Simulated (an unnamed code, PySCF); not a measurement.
Dimer: HBr (SMILES Br) (first 2 atoms) with H4OSi (SMILES O[SiH3]); geometry from B3LYP-D3(BJ)/def2-TZVP.
(charge 0, multiplicity 1):
```xyz
8

Br    -0.6094    -1.1556    -0.0208
H     -0.1549    -0.4227     1.1354
O      0.4142     0.4928     2.6908
Si    -0.0908     0.1268     4.2355
H      1.0989     1.1549     2.5641
H      1.0380    -0.3805     5.0490
H     -1.1204    -0.9128     4.0636
H     -0.6578     1.3243     4.8970
```

Interaction energies are E(AB) − E(A) − E(B) at the monomers' geometry in the complex; basis-set methods are counterpoise corrected.

Frozen-core correlation. Filled d and f shells under p-block atoms count as core. CBS(a, b) extrapolates the correlation energy as X⁻³ and adds the Hartree–Fock energy of set b.

The values were computed with the unnamed code (Gaussian orbitals); PySCF for the dispersion terms. Values without a source in brackets are computed.

The comparison value is -4.43 kcal/mol (MP2/CBS(def2-TZVPPD, def2-QZVPPD) + ΔCCSD(T)/def2-TZVPPD). It is a level with limits of its own, not the exact answer.

Q: Order these levels by how close they come to the comparison value for the interaction energy, closest first: BLYP-D4/def2-TZVPPD, PBE-D4/def2-TZVPPD, r2SCAN-D3(BJ)/def2-TZVPPD. Give each level's value less the comparison value.

A: BLYP-D4/def2-TZVPPD (-0.21 kcal/mol), r2SCAN-D3(BJ)/def2-TZVPPD (-0.54 kcal/mol), PBE-D4/def2-TZVPPD (-0.77 kcal/mol)

The unnamed code is a program for electronic structure.
